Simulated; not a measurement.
Reactions of C2H4INSi, SMILES `I[SiH2]C1=NC1`.

Calculated with an electronic-structure code (gas phase, PBE0-D4/def2-TZVP geometries, no zero-point term in ΔE). CCSD(T)/CBS is the MP2 limit (def2-TZVPP, def2-QZVPP) plus CCSD(T) − MP2 in def2-TZVPP, frozen cores. This one scheme is used for every species. DFT in def2-TZVPP. def2 core potentials past Kr. For I outer-core shells are correlated without core-valence functions, which leaves a few kJ/mol of doubt a bond. One conformer a species, not always the lowest.

| reaction | PBE0-D4 (kcal/mol) | ωB97M-V (kcal/mol) | PBE-D4 (kcal/mol) |
| --- | --- | --- | --- |
| `I[SiH2]C1=NC1` + `CCN` → `N[SiH2]I` + `CCC1=NC1` | -26.4 | -27.0 | -25.3 |
| `I[SiH2]C1=NC1` + `[SiH3]CS` → `[SiH3]C[SiH2]I` + `SC1=NC1` | -9.9 | -8.5 | -10.3 |
| `I[SiH2]C1=NC1` + H₂ → `[SiH3]I` + `C1=NC1` | -0.6 | -1.2 | 0.7 |
| `I[SiH2]C1=NC1` → `C=C1N[SiH]1I` | -16.2 | -14.6 | -16.5 |
| `I[SiH2]C1=NC1` + `CCS` → `CC[SiH2]I` + `SC1=NC1` | -4.7 | -3.4 | -5.4 |
| `I[SiH2]C1=NC1` + H₂ → `[SiH3]C1=NC1` + HI | 15.6 | 14.5 | 15.9 |
| `I[SiH2]C1=NC1` + H₂O → `O[SiH2]I` + `C1=NC1` | -17.4 | -19.6 | -16.6 |

**Question.** Give the CCSD(T)/CBS values in the same order. (An estimate is asked.)

**Answer.** The program gave: -26.1, -7.6, -0.2, -13.8, -2.3, 16.2, -17.9 kcal/mol.

Largest T1 diagnostic: 0.013, for `SC1=NC1`.

Wall times of runs on species here (2 to 12 atoms): CCSD(T)/def2-QZVPP single point (3 runs), 0.15 to 2.6 s each on 2 threads; PBE0-D4/def2-TZVP vibrational analysis (13 runs), 0.15 s to 2.1 min each on 2 to 4 threads. They ran on various AMD EPYC, Arm Neoverse and Intel Xeon processors (where recorded). Some hosts were shared with other jobs. The program was a development build.
